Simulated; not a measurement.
Values are calculated unless marked as measured or tabulated.
Coulomb parameter of the 5f shell of the plutonium ion Pu3+ in the model configuration [Rn] 5f4 7p1, as a second difference U = [E(n + 0.5) + E(n - 0.5) - 2 E(n)] / (0.5)^2 with all orbitals relaxed. "Bare": the charge of the atom changes with n. "Screened": the 7p shell takes up the change at fixed total charge, which measures U(5f,5f) + U(7p,7p) - 2 U(5f,7p). Level of theory: scalar-relativistic Kohn-Sham, PBE, spin-unpolarised, spherical densities, point nucleus (a radial shooting solver on a logarithmic mesh with Libxc functionals).

[
 {"case": "start", "configuration": "[Rn] 5f4 7p1", "E - E(n) (eV)": "0.000"},
 {"case": "bare +0.5", "configuration": "[Rn] 5f4.5 7p1", "E - E(n) (eV)": "-15.943"},
 {"case": "bare -0.5", "configuration": "[Rn] 5f3.5 7p1", "E - E(n) (eV)": "19.601"},
 {"case": "screened +0.5", "configuration": "[Rn] 5f4.5 7p0.5", "E - E(n) (eV)": "-7.799"},
 {"case": "screened -0.5", "configuration": "[Rn] 5f3.5 7p1.5", "E - E(n) (eV)": "9.120"}
]

U(bare) = 14.633 eV, U(screened by 7p) = 5.281 eV, against the Slater integral F0(5f,5f) = 20.043 eV with frozen orbitals.

Run times: 5 timed runs behind this took 0.25 to 0.26 s of wall time each (median 0.26 s), on one thread (processor not recorded).
